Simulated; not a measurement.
# Which method gave which barrier?

Saddle point of CH5F2NSi, singlet (CH₅F₂NSi ([CH3][NH2][Si]([F])[F]) → CH₃F₂NSi ([CH3][N][Si]([F])[F]) + H₂; bonds formed: H2–H5; dative contacts that become bonds: Si1–N3; bonds broken: H2–N3, N3–H5), PBE0-D4/def2-TZVP structure:

Si1  (-0.508, 1.599, 0.086)
H2  (1.069, -0.131, 0.860)
N3  (0.155, 0.038, 0.295)
C4  (-0.517, -1.196, -0.110)
H5  (1.865, -0.440, 0.120)
F6  (0.487, 2.600, 0.827)
F7  (-0.527, 2.091, -1.433)
H8  (-0.948, -1.101, -1.106)
H9  (-1.302, -1.466, 0.598)
H10  (0.225, -1.994, -0.138)
(Å)

Computed with an electronic-structure code (basis: def2-TZVPP, with def2-QZVPP for the basis limit); correlated methods freeze the cores. Extrapolation: Hartree–Fock as exp(−7.88 √X), correlation as X^−2.97. Four methods, as single points on the PBE0-D4 structures, gave these electronic barriers from the start structure: 71.46, 85.52, 97.26, 118.54 kcal/mol.

**Question.** The methods were, in alphabetical order, BHLYP-D4, HF, PBE0-D4, SPW92. Which gave which? (A judgement: the text doesn't fix the answer.)

**Answer.** By the calculation: SPW92 71.46; PBE0-D4 85.52; BHLYP-D4 97.26; HF 118.54 kcal/mol. For comparison, CCSD(T) at an estimated basis limit (MP2 extrapolated from triple and quadruple zeta, plus CCSD(T) − MP2 in triple zeta) gives 78.28 kcal/mol.

The T1 diagnostic stays at or below 0.023. The restricted Hartree–Fock reference is unstable towards an unrestricted one at one or more of these structures. The program raised a doubt about the electronic state. A large double-excitation amplitude points to some diradical character; no triplet was computed.

Labels in which every atom is bracketed show which atoms are joined, not bond orders.

For scale, one of the runs: CCSD(T)/def2-TZVPP, 236 basis functions, launched by `dft run in.yaml --threads 4 --pin off --events-out ev --progress --plain --max-ram 9574MiB`. The run took 2.9 min on 4 CPU threads of an Intel Xeon Platinum 8259CL (shared host), with 4.6 GiB of host memory at its peak.
